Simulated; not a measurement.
Born–Oppenheimer molecular dynamics of BClFH2N (6 atoms, charge 0, multiplicity 1). It starts from a relaxed structure.

Theory: RKS CAM-B3LYP/STO-3G.

```json
{
 "ensemble": "NVT, Nosé–Hoover chain",
 "time step": "0.25 fs",
 "steps asked": "250",
 "set temperature": "1500 K",
 "thermostat": "time constant 100 fs, chain length 3 (defaults)",
 "seed": "995802"
}
```

Frames 5 fs apart, positions in Å, forces in eV/Å.

Velocities at 2.5 fs (Å/ps):

```
B -3.94 3.51 -1.45
N -2.08 4.62 10.14
H -4.22 -34.46 -5.85
H -6.72 -31.00 16.63
F -7.68 -2.13 -7.70
Cl 6.45 0.10 0.26
```

```xyz
6
Properties=species:S:1:pos:R:3:forces:R:3 time_fs=2.5 energy_less_start_eV=0.338 T=849
B 0.011 0.024 0.055 0.59 -0.09 1.33
N -0.012 0.012 1.479 -0.15 -0.67 2.26
H -0.964 -0.184 2.021 2.82 0.62 -1.40
H 0.895 -0.005 2.138 -2.79 0.07 -2.05
F 1.110 0.116 -0.654 0.20 0.09 0.09
Cl -1.554 -0.122 -0.808 -0.67 -0.02 -0.23
6
Properties=species:S:1:pos:R:3:forces:R:3 time_fs=7.5 energy_less_start_eV=0.437 T=661
B 0.001 0.040 0.069 1.35 -0.15 1.96
N -0.024 0.032 1.526 -0.39 1.20 -5.57
H -0.845 -0.315 1.932 -3.04 -0.83 1.44
H 0.735 -0.151 2.108 3.30 -0.39 1.88
F 1.073 0.106 -0.691 0.25 0.22 0.67
Cl -1.525 -0.122 -0.808 -1.47 -0.05 -0.38
6
Properties=species:S:1:pos:R:3:forces:R:3 time_fs=12.5 energy_less_start_eV=0.517 T=508
B 0.019 0.051 0.118 0.54 -0.38 -1.08
N -0.041 0.050 1.529 0.26 -2.56 2.48
H -0.935 -0.441 1.946 1.91 1.48 -0.91
H 0.821 -0.273 2.146 -1.93 1.11 -1.69
F 1.039 0.099 -0.720 0.61 0.34 1.26
Cl -1.506 -0.122 -0.810 -1.40 0.01 -0.06
6
Properties=species:S:1:pos:R:3:forces:R:3 time_fs=17.5 energy_less_start_eV=0.508 T=525
B 0.046 0.056 0.148 -1.24 -0.24 -2.19
N -0.054 0.044 1.542 1.00 0.35 -1.55
H -0.896 -0.386 1.896 -1.23 -0.34 0.89
H 0.785 -0.252 2.023 1.09 -0.16 1.32
F 1.014 0.097 -0.733 1.50 0.36 1.24
Cl -1.496 -0.122 -0.813 -1.11 0.04 0.30
6
Properties=species:S:1:pos:R:3:forces:R:3 time_fs=22.5 energy_less_start_eV=0.434 T=671
B 0.049 0.054 0.135 -1.86 -0.46 -0.48
N -0.051 0.035 1.543 1.00 -0.91 0.06
H -0.957 -0.329 1.961 1.16 0.53 -0.24
H 0.830 -0.214 2.086 -1.24 0.41 -0.15
F 1.008 0.098 -0.732 2.23 0.39 0.61
Cl -1.494 -0.121 -0.814 -1.29 0.04 0.20
6
Properties=species:S:1:pos:R:3:forces:R:3 time_fs=27.5 energy_less_start_eV=0.285 T=971
B 0.015 0.043 0.110 0.31 -0.36 0.60
N -0.033 0.015 1.531 0.15 -0.54 0.74
H -0.935 -0.187 2.047 0.71 0.34 -0.87
H 0.770 -0.103 2.219 -0.58 0.35 -1.27
F 1.028 0.105 -0.721 1.14 0.25 0.95
Cl -1.500 -0.121 -0.813 -1.73 -0.03 -0.15
6
Properties=species:S:1:pos:R:3:forces:R:3 time_fs=32.5 energy_less_start_eV=0.227 T=1095
B -0.012 0.024 0.095 2.39 0.02 0.35
N -0.012 -0.006 1.517 -0.69 0.06 -2.12
H -0.890 -0.029 2.018 -1.29 -0.12 0.35
H 0.736 0.039 2.190 1.67 0.13 0.38
F 1.062 0.115 -0.698 -0.40 -0.01 1.35
Cl -1.519 -0.120 -0.814 -1.68 -0.09 -0.31
6
Properties=species:S:1:pos:R:3:forces:R:3 time_fs=37.5 energy_less_start_eV=0.295 T=987
B 0.007 0.005 0.086 0.97 0.15 -0.63
N -0.001 -0.030 1.486 -0.22 1.35 2.50
H -0.965 0.138 1.986 2.51 -0.55 -0.84
H 0.889 0.230 2.097 -2.53 -0.74 -1.58
F 1.094 0.125 -0.659 -0.13 -0.14 0.55
Cl -1.548 -0.120 -0.816 -0.59 -0.07 0.01
6
Properties=species:S:1:pos:R:3:forces:R:3 time_fs=42.5 energy_less_start_eV=0.420 T=767
B 0.044 -0.012 0.066 -2.18 -0.18 -0.22
N 0.008 -0.039 1.465 0.22 -1.44 -3.49
H -0.814 0.213 1.921 -3.17 0.57 1.95
H 0.810 0.322 1.879 3.20 1.13 2.27
F 1.125 0.133 -0.613 1.22 -0.04 -0.84
Cl -1.582 -0.121 -0.818 0.71 -0.04 0.32
6
Properties=species:S:1:pos:R:3:forces:R:3 time_fs=47.5 energy_less_start_eV=0.559 T=516
B 0.041 -0.031 0.038 -1.73 0.32 -0.56
N 0.021 -0.047 1.430 0.36 3.03 4.11
H -0.870 0.279 2.018 2.28 -1.25 -1.76
H 0.926 0.454 1.876 -2.54 -1.78 -0.99
F 1.170 0.141 -0.576 0.47 -0.21 -1.04
Cl -1.612 -0.122 -0.819 1.15 -0.11 0.24
6
Properties=species:S:1:pos:R:3:forces:R:3 time_fs=52.5 energy_less_start_eV=0.541 T=571
B 0.004 -0.044 0.003 1.55 0.75 0.84
N 0.038 -0.025 1.428 -1.02 -1.57 -4.11
H -0.763 0.171 1.952 -3.00 0.29 1.88
H 0.829 0.363 1.837 3.44 1.22 1.80
F 1.220 0.146 -0.551 -1.98 -0.55 -0.46
Cl -1.635 -0.124 -0.818 1.02 -0.13 0.04
6
Properties=species:S:1:pos:R:3:forces:R:3 time_fs=57.5 energy_less_start_eV=0.577 T=518
B -0.003 -0.040 -0.017 2.42 0.98 1.23
N 0.045 -0.005 1.403 -0.74 0.83 2.09
H -0.867 0.040 2.014 2.32 -0.14 -1.24
H 0.969 0.306 1.934 -2.59 -0.98 -1.37
F 1.247 0.144 -0.533 -2.45 -0.56 -0.68
Cl -1.650 -0.126 -0.816 1.05 -0.13 -0.02
```

Of the whole run (62 fs, mean temperature of the second half 857 K): The conserved energy stayed within 0.43 meV per atom of its start (net change 0.017 meV per atom), so the integration is sound. The mean temperature of the second half is 43 % below the set value. A run of 0.062 ps of so small a system gives no equilibrium averages. Limits of this set-up: minimal basis.

Time of the run: 3.8 min on 1 thread of Arm Neoverse V2 (shared host), peak memory 0.081 GiB.
